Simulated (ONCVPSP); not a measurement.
## Pu: what ONCVPSP 4.0.1 does with a changed input

Command:

```bash
oncvpspr.x < Pu.dat > Pu.out
```

Input:

```
# ATOM AND REFERENCE CONFIGURATION
# atsym  z   nc   nv     iexc    psfile
  Pu 94.00   13    5        4      upf
#
#   n    l    f
    1    0    2.00
    2    0    2.00
    2    1    6.00
    3    0    2.00
    3    1    6.00
    3    2   10.00
    4    0    2.00
    4    1    6.00
    4    2   10.00
    4    3   14.00
    5    0    2.00
    5    1    6.00
    5    2   10.00
    5    3    5.00
    6    0    2.00
    6    1    6.00
    6    2    1.00
    7    0    2.00
#
# PSEUDOPOTENTIAL AND OPTIMIZATION
# lmax
    3
#
#   l,   rc,      ep,       ncon, nbas, qcut
    0    2.25    0.00    4    8   25.00
    1    1.65    0.00    4    7    6.00
    2    3.25    0.00    4    9    5.70
    3    1.35    0.00    4    8   12.60
#
# LOCAL POTENTIAL
# lloc, lpopt,  rc(5),   dvloc0
    4    5    1.35    0.00
#
# VANDERBILT-KLEINMAN-BYLANDER PROJECTORs
# l, nproj, debl
    0    2    3.70
    1    3    3.50
    2    2    0.30
    3    3    1.20
#
# MODEL CORE CHARGE
# icmod, fcfact, rcfact
    3    4.00    1.20
#
# LOG DERIVATIVE ANALYSIS
# epsh1, epsh2, depsh
   -3.00    5.00    0.02
#
# OUTPUT GRID
# rlmax, drl
    6.00    0.01
#
# TEST CONFIGURATIONS
# ncnf
    4
# nvcnf
#   n    l    f
    5
    5    3    6.00
    6    0    2.00
    6    1    6.00
    6    2    0.00
    7    0    2.00
#
    5
    5    3    6.00
    6    0    2.00
    6    1    6.00
    6    2    0.00
    7    0    1.00
#
    5
    5    3    6.00
    6    0    2.00
    6    1    6.00
    6    2    0.00
    7    0    0.00
#
    6
    5    3    6.00
    6    0    2.00
    6    1    6.00
    6    2    0.00
    7    0    1.00
    7    1    1.00
#
```

Output:

```
ONCVPSP  (Optimized Norm-Conservinng Vanderbilt PSeudopotential)
relativistic version 4.0.1

#   n    l    f        energy (Ha)
    1    0    2.00    -4.4873491D+03
    2    0    2.00    -8.4495539D+02
    2    1    6.00    -6.5829385D+02    -8.1503061D+02
    3    0    2.00    -2.1482989D+02
    3    1    6.00    -1.6496229D+02    -2.0128563D+02
    3    2   10.00    -1.3654104D+02    -1.4381458D+02
    4    0    2.00    -5.5497603D+01
    4    1    6.00    -3.9793675D+01    -4.9366978D+01
    4    2   10.00    -2.8376192D+01    -3.0123109D+01
    4    3   14.00    -1.5191320D+01    -1.5655097D+01
    5    0    2.00    -1.2501090D+01
    5    1    6.00    -7.7592259D+00    -1.0085616D+01
    5    2   10.00    -3.8896667D+00    -4.2364985D+00
    5    3    5.00    -1.6656848D-01    -2.0705340D-01
    6    0    2.00    -1.9004634D+00
    6    1    6.00    -8.1523801D-01    -1.1945929D+00
    6    2    1.00    -7.3222707D-02    -9.2934196D-02
    7    0    2.00    -1.6113544D-01

Reference configufation results
  iterations    30
  all-electron total energy (Ha)   -2.96919565D+04

Begin loop to  construct optimized pseudo wave functions
and semi-local pseudopoentials for all angular momenta

Calculating optimized projector #   1

 for l=   0

    Fraction of norm inside rc  0.955404
    Optimizing pswf for qcut=  25.00 a_B^-1,  ecut= 312.50 Ha
    Residual kinetic energy error= -1.12D+03 Ha
 ERROR pspot:  first pseudo wave function has node,          program will stop
 ERROR pspot: try changing psp parameters for this l
```

Problem. This input was made by a single change from one that runs to its end. What was changed?

Solution. The change: qcut of l = 0 set to 25.00. The program stops during the generation: "ERROR pspot: first pseudo wave function has node, program will stop".

Of two timed runs behind this (1 unconverged or failed), the shorter lasted 0.27 s of wall time and the longer 10 s, on one thread (processor not recorded).
